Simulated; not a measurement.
Basis sets compared for diborane 1,1-di Me (C2H10B2). The state is a singlet with charge 0. Geometry PBE0-D4/def2-SVP. The program on 4 threads of Arm Neoverse V2 on a shared host; times are rough, and most runs start from earlier orbitals.

Cartesian coordinates in Å:
```
B 0.0486 0.0271 -0.0317
C 1.0931 -0.8921 -0.7843
C 0.1846 1.6031 -0.0440
H -1.2282 -0.3325 -0.3827
B -1.3131 -0.7307 0.8512
H -1.4121 -1.9324 0.8560
H -2.1052 -0.0249 1.4242
H -0.1190 -0.4170 1.2558
H 2.1072 -0.7132 -0.3889
H 1.1324 -0.6243 -1.8535
H 0.8827 -1.9685 -0.7088
H 0.1637 1.9757 -1.0820
H 1.1636 1.9022 0.3663
H -0.5983 2.1274 0.5225
```

Binding counts from free atoms (B doublet, C triplet, H doublet) in the same basis, without a counterpoise term.

```
                         level  functions  energy (Eh)  HOMO (eV)  LUMO (eV)  binding per atom (eV)  wall time
                     HF/STO-3G         30    -129.3428     -11.31       7.21                   3.85      0.1 s
                  HF/def2-TZVP        184    -130.9559     -12.32       2.76                   2.93      0.5 s
               PBE-D4/def2-SVP        106    -131.6202      -7.37      -1.23                   3.83     0.65 s
PBE-D4/def2-TZVP (with forces)        184    -131.7657      -7.47      -1.34                   3.80      1.3 s
           r2SCAN-D4/def2-TZVP        184    -131.8861      -7.78      -0.98                   3.79        2 s
              PBE0-D4/def2-SVP        106    -131.6638      -8.81      -0.25                   3.81     0.65 s
             PBE0-D4/def2-TZVP        184    -131.8031      -8.86      -0.34                   3.78      1.2 s
```

Task: Estimate the rows for PBE-D4/def2-TZVPD, r2SCAN-D4/def2-TZVPD, PBE0-D4/def2-TZVPD.

Result: 
```json
{"level": "PBE-D4/def2-TZVPD", "functions": "238", "energy (Eh)": "-131.7662", "HOMO (eV)": "-7.49", "LUMO (eV)": "-1.36", "binding per atom (eV)": "3.80", "wall time": "1.8 s"}
{"level": "r2SCAN-D4/def2-TZVPD", "functions": "238", "energy (Eh)": "-131.8864", "HOMO (eV)": "-7.78", "LUMO (eV)": "-0.99", "binding per atom (eV)": "3.79", "wall time": "3.2 s"}
{"level": "PBE0-D4/def2-TZVPD", "functions": "238", "energy (Eh)": "-131.8035", "HOMO (eV)": "-8.87", "LUMO (eV)": "-0.37", "binding per atom (eV)": "3.78", "wall time": "2 s"}
```
